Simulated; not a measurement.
A set of 12 reactions (hydrolysis), with CCSD(T)/CBS values in kJ/mol:

```csv
reaction,ΔE
`FB(S)[SiH2][SiH3]` + H₂O → `OB(S)[SiH2][SiH3]` + H–F,5.1
`CC([SiH3])BF` + H₂O → `OC([SiH3])BF` + CH₄,66.7
`[CH3][Ga]([NH2])[SH]` + H₂O → `[CH3][Ga]([NH2])[OH]` + H₂S,34.5
`C[O][Al]([OH])[O][SiH3]` + H₂O → `[OH][Al]([OH])[O][SiH3]` + CH₃OH,-2.1
`CCBS[SiH3]` + H₂O → `OBS[SiH3]` + `CC`,-116.5
`BNCCN` + H₂O → `NCCO` + `BN`,27.9
`C=N[SiH2]NC` + H₂O → `CN[SiH2]O` + `C=N`,-57.0
`CO[Si@@H](N)[Si@H](N)F` + H₂O → `CO[SiH](N)O` + `N[SiH2]F`,-130.3
`CN[Si](F)(F)OC` + H₂O → `CO[Si](O)(F)F` + CH₃NH₂,-37.3
`OC(O)CF` + H₂O → `OCC(O)O` + H–F,-12.7
`N#[C][GeH2][SH]` + H₂O → `N#CO` + `[SH][GeH3]`,119.0
`[CH3][Al]([CH3])[F]` + H₂O → `[CH3][Al]([CH3])[OH]` + H–F,53.6
```

Computed with an electronic-structure code on PBE0-D4/def2-TZVP structures; ΔE is electronic, products minus reactants. CBS: MP2 limit from def2 TZ/QZ plus the TZ coupled-cluster correction, frozen cores. This one scheme is used for every species. Functionals use def2-TZVPP. B3LYP here is the variant with VWN-RPA as its local correlation; programs differ in this. For Ga, Ge outer-core shells are correlated without core-valence functions, which leaves a few kJ/mol of doubt a bond. Scalar relativity is left out up to krypton. One conformer a species, not always the lowest.

**Question.** Give the mean, mean absolute and largest difference (level minus CCSD(T)/CBS, kJ/mol) for: PBE-D4, r2SCAN-D4, PBE0-D4, ωB97M-V, PBE, r2SCAN, PBE0, B3LYP, MP2/def2-TZVPP, CCSD(T)/def2-TZVPP, SCS-MP2/def2-QZVPP, HF/CBS(def2), MP2/CBS(def2), CCSD/CBS(def2). (Estimate.)

**Answer.** The program gave:
```csv
level,mean,mean absolute,largest
PBE-D4,-1.9,8.1,-31.1
r2SCAN-D4,-4.8,6.5,-25.5
PBE0-D4,-1.5,5.9,-26.0
ωB97M-V,-3.6,4.8,-14.3
PBE,-4.4,8.9,-33.9
r2SCAN,-5.6,7.5,-26.4
PBE0,-3.9,6.7,-28.6
B3LYP,-7.4,10.9,-25.4
MP2/def2-TZVPP,-1.5,3.1,-9.2
CCSD(T)/def2-TZVPP,-2.6,2.7,-4.2
SCS-MP2/def2-QZVPP,-1.9,2.6,-12.0
HF/CBS(def2),-8.6,14.1,-38.1
MP2/CBS(def2),1.1,3.6,7.8
CCSD/CBS(def2),-0.7,1.4,-4.8
```

The largest T1 diagnostic in the set is 0.015, for `FB(S)[SiH2][SiH3]` (customary mark 0.02).

CCSD(T)/CBS is a level of theory with its own doubt, and the functionals carry their triple-zeta basis error, so these figures describe this set and don't rank the functionals.

Wall-clock times of runs on species here (2 to 16 atoms): PBE-D4/def2-TZVPP single point (35 runs), 0.2 to 7.5 s each on 2 to 4 threads, plus one NVIDIA H100 GPU for 3 of the runs; B97M-V/def2-TZVPP single point (27 runs), 0.45 to 21 s each on 2 to 4 threads, plus one NVIDIA H100 GPU for 2 of the runs; PBE0-D4/def2-TZVP relaxation (35 runs), 0.6 s to 1.9 min each on 2 to 4 threads, plus one NVIDIA H100 GPU for 5 of the runs; PBE0-D4/def2-TZVP vibrational analysis (27 runs), 0.8 s to 4.9 min each on 2 to 4 threads, plus one NVIDIA H100 GPU for 3 of the runs. They ran on various AMD EPYC, Arm Neoverse and Intel Xeon processors (where recorded). Some hosts and some GPUs were shared, and the program was a development build.
